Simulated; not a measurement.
Calculated with an electronic-structure code (gas phase, PBE0-D4/def2-TZVP geometries, no zero-point term in ΔE). CCSD(T)/CBS is the MP2 limit (def2-TZVPP, def2-QZVPP) plus CCSD(T) − MP2 in def2-TZVPP, frozen cores. This one scheme is used for every species. DFT in def2-TZVPP. def2 core potentials past Kr. For Sn outer-core shells are correlated without core-valence functions, which leaves a few kJ/mol of doubt a bond. Each species was taken in one conformer, which may not be the lowest.

Consider the formal hydrolysis of the Sn–N bond: `[CH3][SnH]([F])[NH]C(C)(C)C` + H₂O → `[CH3][SnH]([OH])[F]` + tert-butylamine.

```csv
level,ΔE (kJ/mol)
B2PLYP,-38.2
BLYP,-51.2
r2SCANh,-36.8
CAM-B3LYP,-44.7
HF/def2-SVP,-43.1
MP2/def2-TZVPP,-20.0
HF/def2-QZVPP,-50.0
SCS-MP2/def2-QZVPP,-26.0
```

What does CCSD(T)/CBS give? (Best estimate.)

Computed: -21.5 kJ/mol. The listed levels differ from it by -16.7, -29.7, -15.3, -23.2, -21.6, 1.5, -28.5, -4.5 kJ/mol.

Largest T1 diagnostic among the species: 0.013.

At CCSD(T), def2-SVP lies −5.0 kJ/mol from the extrapolated value and def2-TZVPP −1.9 kJ/mol. From BLYP to BHLYP (50 % exact exchange), in def2-TZVPP and without D4, ΔE moves by +6.3 kJ/mol. In def2-TZVPP, CCSD(T) changes the Hartree–Fock value by +25.9 kJ/mol (the triples alone add +3.4 kJ/mol) and MP2 changes it by +29.4 kJ/mol.

CCSD(T)/CBS has its own doubt, a few kJ/mol and more with outer-core shells, so smaller differences from it don't rank the levels.

Wall-clock times of runs on species here (3 to 16 atoms): CCSD(T)/def2-QZVPP single point, 1.4 s on 2 threads; PBE0-D4/def2-TZVP vibrational analysis (3 runs), 0.8 s to 5.1 min each on 2 to 4 threads. The processor wasn't recorded. The program was a development build.
